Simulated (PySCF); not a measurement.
Isomers of C6H12O, one GFN2-xTB conformer each. Single-point energies are computed at PBE0/pcSseg-1 (PySCF, gas phase, no added dispersion term), electronic only.

Question: Rank them by PBE0/pcSseg-1 energy, lowest first (kJ/mol).
A. `[OH:1][CH:2]1[CH2:3][CH2:4][CH2:5][CH2:6][CH2:7]1` with H–O1–C2–C3 -62°, O1–C2–C3–C4 -178°, C2–C3–C4–C5 -58°, C3–C4–C5–C6 57°, C4–C5–C6–C7 -57° (cyclohexanol)
B. `[CH2:1]1[CH2:2][CH2:3][CH2:4][O:5][CH2:6][CH2:7]1` with C7–C1–C2–C3 -73°, C1–C2–C3–C4 54°, C2–C3–C4–O5 -73°, C3–C4–O5–C6 95°
C. `[OH:1][CH2:2][CH:3]1[CH2:4][CH2:5][CH2:6][CH2:7]1` with H–O1–C2–C3 -55°, O1–C2–C3–C4 -60°, C2–C3–C4–C5 -156°, C3–C4–C5–C6 42°, C4–C5–C6–C7 -35°, C5–C6–C7–C3 14° (cyclopentanemethanol)
D. `[CH3:1]/[CH:2]=[C:3](/[CH3:4])[CH2:5][O:6][CH3:7]` with C2–C3–C5–O6 -113°, C3–C5–O6–C7 69°
E. `[CH3:1][CH2:2][C@@H:3]([CH3:4])[C:5]([CH3:6])=[O:7]` with C1–C2–C3–C4 173°, C2–C3–C5–C6 141°

Answer: A (0.0), E (13.3), C (36.9), B (55.4), D (130.4).

As drawn, the lowest has an O–H bond, which the highest lacks; the highest has a C=C bond outside aromatic rings, which the lowest lacks. GFN2-xTB itself gives, in the same order: 0.0, 57.8, 28.6, 37.7, 134.1. Both levels put the same isomer lowest; measured from each level's own lowest isomer, the values differ by up to 44.5 kJ/mol (CC[C@@H](C)C(C)=O: 57.8 against 13.3).

Which frontier levels, dipoles and rotational constants go with these structures?

| SMILES | HOMO (eV, PBE0/pcSseg-1) | LUMO (eV) | dipole (D) | A, B, C (MHz) |
| --- | --- | --- | --- | --- |
| OC1CCCCC1 | -7.44 | 1.42 | 1.73 | 4331, 2241, 1632 |
| CC[C@@H](C)C(C)=O | -7.10 | -0.30 | 2.72 | 3064, 2106, 1673 |
| OCC1CCCC1 | -7.57 | 1.19 | 1.70 | 5541, 1709, 1420 |
| C1CCCOCC1 | -7.08 | 1.47 | 1.37 | 3381, 3026, 1835 |
| C/C=C(/C)COC | -6.99 | 0.53 | 1.44 | 3114, 2048, 1484 |

Cost: 5 timed runs behind this (PBE0/pcSseg-1 NMR shielding; inputs of 19 atoms) needed 22 to 39 s of wall time each (median 24 s), on one thread (processor not recorded).
